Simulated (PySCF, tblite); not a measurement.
Isomers of C5H9FSi, one GFN2-xTB conformer each. Single-point energies are computed at PBE0/pcSseg-1 (PySCF, gas phase, no added dispersion term), electronic only.

```csv
SMILES,GFN2-xTB relative energy (kcal/mol)
CC1=C[Si@H](F)CC1,0.0
FCC1=C(C[SiH3])C1,80.3
C/C=C1\[SiH2]C[C@H]1F,52.9
```

Conformers: `[CH3:1][C:2]1=[CH:3][Si@H:4]([F:5])[CH2:6][CH2:7]1` with C2–C3–Si4–F5 122°, C3–Si4–C6–C7 -15°, Si4–C6–C7–C2 18°, C1–C2–C7–C6 167°; `[F:1][CH2:2][C:3]1=[C:4]([CH2:5][SiH3:6])[CH2:7]1` with F1–C2–C3–C4 -107°, C3–C4–C5–Si6 104°; `[CH3:1]/[CH:2]=[C:3]1\[SiH2:4][CH2:5][C@H:6]1[F:7]` with C2–C3–Si4–C5 165°, C3–Si4–C5–C6 7°, Si4–C5–C6–F7 -130°, C2–C3–C6–C5 -165°.

Task: What does PBE0/pcSseg-1 give for the same structures?

Result: 
```tsv
SMILES	PBE0/pcSseg-1 E (Eh)	PBE0/pcSseg-1 (kcal/mol)	GFN2-xTB (kcal/mol)	point group
CC1=C[Si@H](F)CC1	-584.84548	0.0	0.0	C1
C/C=C1\[SiH2]C[C@H]1F	-584.74040	65.9	52.9	C1
FCC1=C(C[SiH3])C1	-584.68435	101.1	80.3	C1
```

Both levels put the same isomer lowest; measured from each level's own lowest isomer, the values differ by up to 20.8 kcal/mol (FCC1=C(C[SiH3])C1: 80.3 against 101.1). As drawn, the lowest has an Si–F bond, which the highest lacks; the highest has a three-membered ring, which the lowest lacks.

Task: Which frontier levels, dipoles and rotational constants go with these structures?

Result: 
| SMILES | HOMO (eV, PBE0/pcSseg-1) | LUMO (eV) | dipole (D) | A, B, C (MHz) |
| --- | --- | --- | --- | --- |
| CC1=C[Si@H](F)CC1 | -7.49 | -0.26 | 2.65 | 4385, 1448, 1200 |
| C/C=C1\[SiH2]C[C@H]1F | -7.42 | -0.60 | 1.76 | 2722, 1854, 1173 |
| FCC1=C(C[SiH3])C1 | -6.87 | -0.20 | 2.42 | 3953, 959.7, 882.2 |

Task: What happens when harmonic zero-point energies from GFN2-xTB frequencies are added?

Result: 
```json
{"SMILES": "CC1=C[Si@H](F)CC1", "ZPE (kcal/mol)": "78.8", "electronic (kcal/mol)": "0.0", "with ZPE (kcal/mol)": "0.0"}
{"SMILES": "C/C=C1\\[SiH2]C[C@H]1F", "ZPE (kcal/mol)": "76.1", "electronic (kcal/mol)": "65.9", "with ZPE (kcal/mol)": "63.3"}
{"SMILES": "FCC1=C(C[SiH3])C1", "ZPE (kcal/mol)": "73.7", "electronic (kcal/mol)": "101.1", "with ZPE (kcal/mol)": "96.0"}
```

The zero-point energies span 5.1 kcal/mol. The order is unchanged.

Wall times with 16 atoms in the input: PBE0/pcSseg-1 NMR shielding in PySCF (3 runs), 43 to 57 s each. They ran on one thread of Arm Neoverse N1. The times give a sense of scale. The hosts were shared with other jobs, which can slow a run.
